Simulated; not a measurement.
CH$_{10}$BNSi$_{2}$, SMILES `BN([SiH3])[SiH2]C` at its PBE0-D4/def2-TZVP geometry, where that method's forces vanish. Total charge 0; spin multiplicity 1.

```xyz
15

B     0.6589    1.6915    0.4358
N    -0.0932    0.5092    0.5641
Si   -1.7222    0.5039    1.2019
Si    0.6499   -1.0013    0.0466
C     0.8147   -1.0720   -1.8046
H     1.7772    1.6301   -0.0031
H     0.1942    2.7490    0.7566
H    -1.7727   -0.2416    2.4866
H    -2.1609    1.9039    1.4085
H    -2.6294   -0.1782    0.2407
H     1.9752   -1.1413    0.7012
H    -0.2431   -2.0918    0.5302
H    -0.1625   -0.9841   -2.2851
H     1.4493   -0.2588   -2.1643
H     1.2647   -2.0186   -2.1150
```

Q: What forces (eV/Å) does ωB97M-V/def2-TZVPP give on these atoms? (An estimate is asked.)

A: Computed: 
```
B1   0.103  0.181 -0.016
N2  -0.024 -0.044  0.000
Si3 -0.213  0.018  0.089
Si4  0.094 -0.162  0.069
C5   0.008 -0.003 -0.029
H6  -0.120 -0.001  0.045
H7   0.054 -0.124 -0.037
H8   0.009  0.084 -0.151
H9   0.054 -0.167 -0.025
H10  0.107  0.073  0.105
H11 -0.145  0.016 -0.074
H12  0.084  0.117 -0.047
H13  0.065 -0.005  0.031
H14 -0.044 -0.054  0.022
H15 -0.032  0.068  0.017
```

Wall-clock times of runs on this molecule (15 atoms): PBE0-D4/def2-TZVPP single point, 3 s; B97M-V/def2-TZVPP single point, 3.6 s; wB97M-V/def2-TZVPP single point, 4 s; PBE0-D4/def2-TZVP relaxation, 17 s; PBE0-D4/def2-TZVP vibrational analysis, 90 s. They ran on one NVIDIA H100 GPU, with 2 threads of AMD EPYC 7R13. The hosts and some GPUs were shared, and the program was a development build.
